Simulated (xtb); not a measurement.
HO$_{4}$Re, singlet, geometry from GFN2-xTB (such geometries of metal compounds can be far from the true shape: here Re–O–H is linear, where a bent hydroxyl group is expected, and the dipole moment depends on this).

The xtb input:
```
$ xtb mol.xyz --gfn 1 --json

# file mol.xyz
6

Re     0.00720066    -0.00566485    -0.00452696
O      0.99984338     0.87729986    -1.01190406
O      1.02680502    -0.75889430     1.07844451
O     -0.61787859    -1.22670310    -0.95221699
O     -1.23740653     0.97348381     0.77794252
H     -1.91095539     1.50337347     1.20139455
```

Q: What does this run give for the dipole moment, total energy, partial charges in atom order?

A: 
```yaml
dipole_moment: 7.42 D
total_energy: -21.546394 Ha
partial_charges_in_atom_order: Re1 1.31, O2 -0.40, O3 -0.40, O4 -0.40, O5 -0.54, H6 0.43
```
